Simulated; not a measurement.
Question: Coulomb parameter of the 5d shell of the hafnium ion Hf+ in the model configuration [Xe] 4f14 5d2 6s1, as a second difference U = [E(n + 0.5) + E(n - 0.5) - 2 E(n)] / (0.5)^2 with all orbitals relaxed. "Bare": the charge of the atom changes with n. "Screened": the 6s shell takes up the change at fixed total charge, which measures U(5d,5d) + U(6s,6s) - 2 U(5d,6s). Calculated with a radial shooting solver on a logarithmic mesh with Libxc functionals: Dirac Kohn-Sham, BLYP, spin-unpolarised, spherical densities, point nucleus; open shells are shared between the two j in proportion to 2j + 1. Estimate both.

Answer: U(bare) = 8.410 eV, U(screened by 6s) = 0.567 eV.

Timing: 5 timed runs behind this took 0.26 to 0.28 s of wall time each (median 0.27 s), on one thread of Arm Neoverse N1. The hosts were shared with other jobs, which can slow a run.
